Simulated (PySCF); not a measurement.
# Finite-field polarisability of Cr⁺ (chromium, charge +1)

[Ar] 3d5, high-spin 6S determinant. All numbers are calculated (PySCF 2.14, scalar relativity by spin-free X2C-1e, in ANO-RCC-VTZP (6s5p3d2f1g, 59 functions)). Frozen: [Ar]. Energy changes in a uniform field (μhartree):

| axis | F (au) | HF | MP2 | CCSD | CCSD(T) |
| --- | --- | --- | --- | --- | --- |
| x | 0.0049 | -101.329 | -115.972 | -117.601 | -120.003 |
| x | 0.0098 | -406.323 | -465.507 | -472.343 | -482.109 |

Derive α along x at CCSD(T) from the two fields.

With ΔE = −αF²/2 − γF⁴/24, α = −(16 ΔE(F) − ΔE(2F))/(6F²) = 9.982 bohr³.

And the mean polarisability at each level?

HF 8.434, MP2 9.649, CCSD 9.782, CCSD(T) 9.982 bohr³.

The basis has no added diffuse functions, which lowers α.
